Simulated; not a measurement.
All-electron atom: Sr III in [Ar] 3d10 4s1 4p6 5p1 (not the ground configuration). Calculated with a radial shooting solver on a logarithmic mesh with Libxc functionals: Dirac Kohn-Sham, exchange-only B88, spin-unpolarised, spherical densities, point nucleus; open shells fill j = l - 1/2 first.

Spin-orbit splittings of the eigenvalues, e(l+1/2) - e(l-1/2), with zeta = 2 splitting/(2l+1) and mean radii in bohr:

2p: occ. 6; splitting (eV) 68.46; zeta (eV) 45.64; <r> j=l-1/2 0.1474; <r> j=l+1/2 0.1516
3p: occ. 6; splitting (eV) 10.51; zeta (eV) 7.006; <r> j=l-1/2 0.4912; <r> j=l+1/2 0.5016
3d: occ. 10; splitting (eV) 1.836; zeta (eV) 0.7346; <r> j=l-1/2 0.4953; <r> j=l+1/2 0.4990
4p: occ. 6; splitting (eV) 1.294; zeta (eV) 0.8624; <r> j=l-1/2 1.478; <r> j=l+1/2 1.507
4d: occ. 0; splitting (eV) 0.1123; zeta (eV) 0.04492; <r> j=l-1/2 2.189; <r> j=l+1/2 2.202
4f: occ. 0; splitting (eV) 0.0002171; zeta (eV) 0.00006203; <r> j=l-1/2 5.842; <r> j=l+1/2 5.843
5p: occ. 1; splitting (eV) 0.1905; zeta (eV) 0.1270; <r> j=l-1/2 3.955; <r> j=l+1/2 4.011

The run behind this took 0.11 s on one thread (processor not recorded).
